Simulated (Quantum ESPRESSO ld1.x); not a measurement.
These are the eigenvalues of the occupied orbitals of an atom or ion with whole-number occupations (hartree). Method: scalar-relativistic Kohn-Sham, revPBE, spin-unpolarised, spherical densities, point nucleus; computed with ld1.x of Quantum ESPRESSO 7.5.

1s: -5003.67
2s: -968.341
2p: -785.829
3s: -258.040
3p: -208.175
3d: -169.449
4s: -76.5833
4p: -60.3361
4d: -45.5785
4f: -30.4942
5s: -26.0497
5p: -20.7649
5d: -15.5708
6s: -11.7191
5f: -10.5012

Which element is it, and in what charge state? The configuration may be excited.

Answer. Z = 98, californium, charge +16: Cf16+ in [Hg] 5f2. The list shows which subshells hold electrons but not how many an open one holds; the 1s level, -5003.7 hartree, gives Z - s = 100.0 by -(Z - s)^2/2, which with screening and relativity narrows Z to a few neighbours, and the depths of the outer levels then fix element, charge and occupations together.

Cost: the run behind this took 0.8 s of wall time on one thread of Intel Xeon at 2.6 GHz. The host was shared with other jobs.
